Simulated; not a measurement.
Reaction (ligand exchange at a Ga–C bond): `[GaH2][CH]1C[CH2][GeH2]1` + `N#CO` → `N#C[O][GaH2]` + `C1[CH2][GeH2][CH2]1`

Isolated molecules relaxed with PBE0-D4/def2-TZVP; ΔE leaves out vibrations. CCSD(T)/CBS adds triple-zeta CCSD(T) − MP2 to the extrapolated MP2 energy (def2 sets, frozen cores). This one scheme is used for every species. For Ga, Ge outer-core shells are correlated without core-valence functions, which leaves a few kJ/mol of doubt a bond. Scalar relativity is left out up to krypton. One conformer a species, not always the lowest.

```tsv
species	CCSD/CBS(def2) energy (Eh)
`[GaH2][CH]1C[CH2][GeH2]1`	-4119.54111
`N#CO`	-168.45441
`N#C[O][GaH2]`	-2093.00903
`C1[CH2][GeH2][CH2]1`	-2195.02501
```

Q: Work out ΔE.

A: ΔE = (-2093.00903) + (-2195.02501) − (-4119.54111) − (-168.45441) = -0.03852 Eh = -101.1 kJ/mol. CCSD(T)/CBS gives -97.8 kJ/mol.

Largest T1 diagnostic among the species: 0.015.

In def2-TZVPP, CCSD(T) changes the Hartree–Fock value by +29.2 kJ/mol (the triples alone add +3.3 kJ/mol) and MP2 changes it by +30.6 kJ/mol. The D4 term adds +9.2 kJ/mol with B3LYP and +5.1 kJ/mol with PBE0; it sums over pairs of atoms, weighted by their polarisabilities, and B3LYP, whose exchange is more repulsive, gets the larger term.

B3LYP here is the variant with VWN-RPA as its local correlation; programs differ in this.

Wall times of runs on species here (4 to 14 atoms): PBE0-D4/def2-TZVPP single point (4 runs), 2.1 to 3.6 s each on 2 to 4 threads, plus one NVIDIA H100 GPU for one of the runs; PBE0-D4/def2-TZVP vibrational analysis (3 runs), 22 to 75 s each on 2 threads, plus one NVIDIA H100 GPU for one of the runs. They ran on various AMD EPYC and Arm Neoverse processors. The hosts and some GPUs were shared, and the program was a development build.
